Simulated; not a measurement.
Reactions of C₂H₆O₂Si (`C[SiH](O)C=O`).

Calculated with an electronic-structure code (gas phase, PBE0-D4/def2-TZVP geometries, no zero-point term in ΔE). CCSD(T)/CBS is the MP2 limit (def2-TZVPP, def2-QZVPP) plus CCSD(T) − MP2 in def2-TZVPP, frozen cores. This one scheme is used for every species. Elements past krypton have def2 core potentials. For In outer-core shells are correlated without core-valence functions, which leaves a few kJ/mol of doubt a bond. One conformer a species, not always the lowest.

Problem. Order these by ΔE at CCSD(T)/CBS, lowest first. (An estimate is asked.)
A. `C[SiH](O)C=O` + `C[NH][AlH][NH2]` → `CN[SiH](C)O` + `[NH2][AlH][CH]=O`
B. `C[SiH](O)C=O` + `OC(Cl)Cl` → `C[SiH2]C=O` + `OC(O)(Cl)Cl`
C. `C[SiH](O)C=O` + `[NH2][Al]([SH])[SH]` → `O=C[SiH](O)S` + `[CH3][Al]([NH2])[SH]`
D. `C[SiH](O)C=O` + `O[SiH3]` → `C[SiH](O)O[SiH3]` + `C=O`
E. `C[SiH](O)C=O` + `F[CH2][InH2]` → `O=C[SiH](O)CF` + `[CH3][InH2]`
F. `C[SiH](O)C=O` + `F[Si](F)(F)[SiH2]Cl` → `O=C[SiH](O)Cl` + `C[SiH2][Si](F)(F)F`

Solution. D (-143.8 kJ/mol), F (-15.8 kJ/mol), E (+4.6 kJ/mol), A (+24.8 kJ/mol), C (+46.3 kJ/mol), B (+160.5 kJ/mol).

Largest T1 diagnostic: 0.015, for `C=O`.

Wall times of runs on species here: PBE0-D4/def2-TZVP vibrational analysis (16 runs), 4 s to 4.8 min each. They ran on 2 to 4 threads of various Arm Neoverse and Intel Xeon processors (where recorded). Some shared hosts; development build.
